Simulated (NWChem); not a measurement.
System: InH4SO2F; SMILES of its parts S.[OH][In]([OH])[F]

```xyz
9

In     0.0757    -0.4584     0.0000
F     -1.5292    -1.5961     0.0000
O      1.0261    -0.1301     1.7323
H      0.7419    -0.7361     2.4260
O      1.0261    -0.1301    -1.7323
H      0.7419    -0.7361    -2.4260
S     -0.5389     2.2415     0.0000
H      0.3869     2.2571     0.9905
H      0.3869     2.2571    -0.9905
```
Atoms are numbered in this order, from 1.

Results from NWChem. Structure relaxed at the PBE0/def2-SVP level. No frequency run checked for a minimum. def2 effective core potentials on In; no spin-orbit coupling.

For level B97-D/def2-SVP:

```
Property                     Result
---------------------------  ------
highest occupied level (eV)   -6.35
orbital gap (eV)               4.16
```

Q: Estimate the same quantities for level B3LYP/def2-SVP.

A: 
- highest occupied level (eV) = -7.76
- orbital gap (eV) = 6.14
